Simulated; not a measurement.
Reactions of `COCI`.

Computed with an electronic-structure code on PBE0-D4/def2-TZVP structures; ΔE is electronic, products minus reactants. CCSD(T)/CBS adds triple-zeta CCSD(T) − MP2 to the extrapolated MP2 energy (def2 sets, frozen cores). This one scheme is used for every species. def2 core potentials past Kr. For I outer-core shells are correlated without core-valence functions, which leaves a few kJ/mol of doubt a bond. One conformer a species, not always the lowest.

(1) Order these by ΔE at CCSD(T)/CBS, lowest first. (An estimate is asked.)
A. `COCI` + `[CH3][AlH2]` → `[AlH2][CH2]CI` + CH₃OH
B. `COCI` + H₂S → `COCS` + HI
C. `COCI` + `[SiH3]Cl` → `Cl[SiH2]CI` + CH₃OH
D. `COCI` + `C#N` → `COCC#N` + HI

Largest T1 diagnostic: 0.014, for `C#N`.

Results:

(1) C (-68.0 kJ/mol), A (-19.2 kJ/mol), D (-9.2 kJ/mol), B (+11.9 kJ/mol).

Wall-clock times of runs on species here: PBE0-D4/def2-TZVP vibrational analysis (8 runs), 2.9 s to 5.5 min each. They ran on 2 to 4 threads of Arm Neoverse V1 (where recorded). Some shared hosts; development build.
